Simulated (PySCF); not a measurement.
IK, triplet, at the geometry of the source list (a higher spin typed on purpose: for a closed-shell molecule this is an excited state) (core potentials on I); B3LYP/def2-SVP, IEF-PCM(acetonitrile) (PySCF).

Here is a job for PySCF.
```python
from pyscf import gto, scf, dft, solvent

mol = gto.M(
    atom='''
K    -1.037500   -0.777500   -0.902300
I     1.037500    0.777500    0.902300
''',
    basis='def2-svp',
    ecp={'I': 'def2-svp'},
    charge=0,
    spin=2,
    verbose=4,
)

mf = dft.UKS(mol)
mf.xc = 'b3lyp'
mf = mf.PCM()
mf.with_solvent.method = 'IEF-PCM'
mf.with_solvent.eps = 35.688
mf.with_solvent.lebedev_order = 11
mf.kernel()
```

**Question.** Write the output that PySCF gives for this input, abridged.

**Answer.** 
```
PySCF version 2.14.0

[INPUT] verbose = 4
[INPUT] num. atoms = 2
[INPUT] num. electrons = 44
[INPUT] charge = 0
[INPUT] spin (= nelec alpha-beta = 2S) = 2
[INPUT] symmetry False subgroup None
[INPUT] Mole.unit = angstrom
[INPUT] Symbol           X                Y                Z      unit          X                Y                Z       unit  Magmom
[...]
nuclear repulsion = 79.5654351619638
number of shells = 20
number of NR pGTOs = 112
number of NR cGTOs = 50
basis = def2-svp
ecp = {'I': 'def2-svp'}

******** <class 'pyscf.solvent._attach_solvent.PCMUKS'> ********
method = PCMUKS
initial guess = minao
damping factor = 0
level_shift factor = 0
DIIS = <class 'pyscf.scf.diis.CDIIS'>
diis_start_cycle = 1
diis_space = 8
diis_damp = 0
SCF conv_tol = 1e-09
SCF conv_tol_grad = None
SCF max_cycles = 50
direct_scf = True
direct_scf_tol = 1e-13
number electrons alpha = 23  beta = 21
XC library pyscf.dft.libxc version 7.1.2
    S. Lehtola, C. Steigemann, M. J. T. Oliveira, and M. A. L. Marques,  SoftwareX 7, 1–5 (2018)
XC functionals = b3lyp
    P. J. Stephens, F. J. Devlin, C. F. Chabalowski, and M. J. Frisch,  J. Phys. Chem. 98, 11623 (1994)
radial grids:
    Treutler-Ahlrichs [JCP 102, 346 (1995); DOI:10.1063/1.469408] (M4) radial grids

becke partition: Becke, JCP 88, 2547 (1988); DOI:10.1063/1.454033
pruning grids: <function nwchem_prune>
grids dens level: 3
symmetrized grids: False
atomic radii adjust function: <function treutler_atomic_radii_adjust>
small_rho_cutoff = 0
******** <class 'pyscf.solvent.pcm.PCM'> (In testing) ********

WARN: PCM is an experimental feature. It is still in testing.
Features and APIs may be changed in the future.

lebedev_order = 11 (50 grids per sphere)
eps = 35.688
frozen = False
Set gradient conv threshold to 3.16228e-05
tot grids = 42000
PCM E_diel = -0.29838419624115
Solvent Energy = -0.29838419624115
init E= -866.79207452664

PCM E_diel = -0.105579196253248
Solvent Energy = -0.105579196253248
cycle= 1 E= -895.183464474156  delta_E= -28.4  |g|= 2.11  |ddm|= 6.82

PCM E_diel = -1.54142891347824
Solvent Energy = -1.54142891347824
cycle= 2 E= -893.253428354178  delta_E= 1.93  |g|= 2.04  |ddm|= 7.57

PCM E_diel = -0.00353371015142371
Solvent Energy = -0.00353371015142371
cycle= 3 E= -897.486724844185  delta_E= -4.23  |g|= 0.383  |ddm|= 5.17

PCM E_diel = -0.00225465738142609
Solvent Energy = -0.00225465738142609
cycle= 4 E= -897.603663918495  delta_E= -0.117  |g|= 0.0543  |ddm|= 1.41

PCM E_diel = -0.00300794463538372
[...]
cycle= 35 E= -897.608724984585  delta_E= -1.11e-06  |g|= 0.000158  |ddm|= 0.022

PCM E_diel = -0.0053612736963919
Solvent Energy = -0.0053612736963919
cycle= 36 E= -897.608725634348  delta_E= -6.5e-07  |g|= 0.000111  |ddm|= 0.0127

PCM E_diel = -0.0053634334649156
Solvent Energy = -0.0053634334649156
cycle= 37 E= -897.608726975063  delta_E= -1.34e-06  |g|= 0.000188  |ddm|= 0.0263

PCM E_diel = -0.0053626258331151
Solvent Energy = -0.0053626258331151
cycle= 38 E= -897.608726518776  delta_E= 4.56e-07  |g|= 0.000261  |ddm|= 0.00808

PCM E_diel = -0.00535429565212817
Solvent Energy = -0.00535429565212817
cycle= 39 E= -897.608720598574  delta_E= 5.92e-06  |g|= 0.00109  |ddm|= 0.102

PCM E_diel = -0.00534135209269252
Solvent Energy = -0.00534135209269252
cycle= 40 E= -897.608702997891  delta_E= 1.76e-05  |g|= 0.00373  |ddm|= 0.157

PCM E_diel = -0.00534359067199728
Solvent Energy = -0.00534359067199728
cycle= 41 E= -897.608708045094  delta_E= -5.05e-06  |g|= 0.00306  |ddm|= 0.0261

PCM E_diel = -0.00534680524231465
Solvent Energy = -0.00534680524231465
cycle= 42 E= -897.608714433127  delta_E= -6.39e-06  |g|= 0.00197  |ddm|= 0.0372

PCM E_diel = -0.00535081427627999
Solvent Energy = -0.00535081427627999
cycle= 43 E= -897.608718736092  delta_E= -4.3e-06  |g|= 0.00107  |ddm|= 0.0475

PCM E_diel = -0.00535154494767554
Solvent Energy = -0.00535154494767554
cycle= 44 E= -897.608719409463  delta_E= -6.73e-07  |g|= 0.000544  |ddm|= 0.0035

PCM E_diel = -0.00534855942781349
Solvent Energy = -0.00534855942781349
cycle= 45 E= -897.608716962895  delta_E= 2.45e-06  |g|= 0.000593  |ddm|= 0.0676

PCM E_diel = -0.00534198033284027
Solvent Energy = -0.00534198033284027
cycle= 46 E= -897.608710116496  delta_E= 6.85e-06  |g|= 0.00205  |ddm|= 0.118

PCM E_diel = -0.00534453300452284
Solvent Energy = -0.00534453300452284
cycle= 47 E= -897.608713380254  delta_E= -3.26e-06  |g|= 0.00124  |ddm|= 0.0319

PCM E_diel = -0.00534483134891029
Solvent Energy = -0.00534483134891029
cycle= 48 E= -897.6087129011  delta_E= 4.79e-07  |g|= 0.00115  |ddm|= 0.0287

PCM E_diel = -0.00534646094412245
Solvent Energy = -0.00534646094412245
cycle= 49 E= -897.608714280745  delta_E= -1.38e-06  |g|= 0.000693  |ddm|= 0.0249

PCM E_diel = -0.00534453785318537
Solvent Energy = -0.00534453785318537
cycle= 50 E= -897.608711942385  delta_E= 2.34e-06  |g|= 0.00125  |ddm|= 0.0582
SCF not converged.
SCF energy = -897.608711942385 after 50 cycles  <S^2> = 2.0013992  2S+1 = 3.0009326
```

Convergence was not reached.
